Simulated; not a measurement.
AlF₂H₃OSiZn (`[F][Al]([F])[Zn][O][SiH3]`). The species carries charge 0 and has multiplicity 1.

```xyz
9

F    -0.408    3.568   -2.503
Al   -0.744    1.959   -2.486
F    -1.354    1.305   -3.865
Zn   -0.349    0.607   -0.519
O    -0.102   -0.351    0.948
Si    0.574   -1.492    1.875
H     0.291   -2.858    1.347
H     2.056   -1.330    1.941
H     0.036   -1.409    3.261
```

Task: List the harmonic frequencies (cm⁻¹, unscaled) at PBE0-D4/def2-TZVP. (Best estimate.)

Result: the program gave: 10i, 8i, 31, 70, 94, 140, 175, 222, 312, 467, 726, 729, 786, 910, 956, 958, 992, 1071, 2186, 2192, 2209.

Wall-clock time of a run on this molecule: PBE0-D4/def2-TZVP vibrational analysis, 56 s. It ran on one NVIDIA H100 GPU, with 2 threads of AMD EPYC 7R13. Shared host and GPU; development build.
